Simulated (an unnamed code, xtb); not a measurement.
**Relative energy of two isomers of C3H6BBr**

We compare X, `B[C@@H]1C[C@@H]1Br`, a singlet, with Y, `B[C@@H]1C[C@H]1Br`, a singlet. Both are isolated molecules in the gas phase, relaxed with r2SCAN-D4/def2-SVP; the shapes shown needn't be the lowest conformers.

X (Å):

```xyz
11

C     0.8754    0.1566   -0.7442
C     0.2113   -0.2695    0.6044
C     0.8780    1.0396    0.4732
B    -0.1940    0.1600   -1.8435
Br   -0.1521    2.6681    0.5691
H    -0.0647   -0.5551   -2.8092
H    -1.1998    0.8126   -1.7073
H     1.8414   -0.3264   -0.9332
H     0.7001   -1.0632    1.1780
H    -0.8826   -0.2801    0.6370
H     1.8420    1.1870    0.9666
```

Y (Å):

```yaml
atoms:
  - { symbol: C, position_ang: [0.8804, 0.1891, -0.6109] }
  - { symbol: C, position_ang: [0.1396, -0.3056, 0.6547] }
  - { symbol: C, position_ang: [0.2580, 1.1383, 0.4100] }
  - { symbol: B, position_ang: [0.1767, 0.0255, -1.9644] }
  - { symbol: Br, position_ang: [1.4325, 2.2005, 1.5012] }
  - { symbol: H, position_ang: [0.7826, -0.2671, -2.9675] }
  - { symbol: H, position_ang: [-1.0235, 0.1830, -2.0188] }
  - { symbol: H, position_ang: [1.9700, 0.1068, -0.5350] }
  - { symbol: H, position_ang: [-0.8426, -0.7719, 0.5315] }
  - { symbol: H, position_ang: [0.7745, -0.7490, 1.4264] }
  - { symbol: H, position_ang: [-0.6202, 1.7186, 0.1171] }
```

Problem. Estimate which is lower in electronic energy at CCSD(T)/def2-SVP + ΔMP2/def2-TZVPP, and by roughly how much.

Solution. Too close to call at this level: CCSD(T)/def2-SVP + ΔMP2/def2-TZVPP gives E(Y) − E(X) = −4.06 kJ/mol.

How the difference moves with the method:

| level | geometry | E(Y) − E(X) (kJ/mol) | departure from the last row (kJ/mol) | job, with rough time for the two |
| --- | --- | --- | --- | --- |
| GFN2-xTB | GFN2-xTB | −3.59 | +0.47 | optimisation |
| HF/STO-3G | GFN2-xTB | −4.35 | −0.30 | single point, 0.36 s |
| r2SCAN-D4/def2-SVP//GFN2-xTB | GFN2-xTB | −4.87 | −0.81 | single point, 2.5 s |
| r2SCAN-D4/def2-SVP | r2SCAN-D4/def2-SVP | −3.45 | +0.61 | optimisation, 31 s |
| HF/def2-SVP | r2SCAN-D4/def2-SVP | −7.15 | −3.09 | part of the CCSD(T) run |
| MP2/def2-SVP | r2SCAN-D4/def2-SVP | −4.21 | −0.15 | part of the CCSD(T) run |
| CCSD(T)/def2-SVP | r2SCAN-D4/def2-SVP | −4.42 | −0.36 | single point |
| CCSD(T)/def2-SVP + ΔMP2/def2-TZVPP | r2SCAN-D4/def2-SVP | −4.06 |  | single point, 30 s |

As drawn, both hold the same kinds of bond in the same numbers.

The largest departure from CCSD(T)/def2-SVP + ΔMP2/def2-TZVPP is that of HF/def2-SVP, 3.09 kJ/mol. The last row adds to CCSD(T) the change of the MP2 difference between the two basis sets, here +0.36 kJ/mol.

With thermal terms from frequencies at re-optimised GFN2-xTB minima (ideal gas, soft modes damped towards free rotors, one conformer each, 298.15 K, 1 atm): the zero-point term adds +0.02 kJ/mol; ΔH is −3.92 and ΔG −4.21 kJ/mol.

The correlated steps freeze 13 core orbitals; the filled d shell of Br is correlated, in a basis made for valence electrons. Programs: unnamed code, xtb 6.7.1; the last row on 2 threads of Intel(R) Xeon(R) 6975P-C (Granite Rapids) on a shared host.
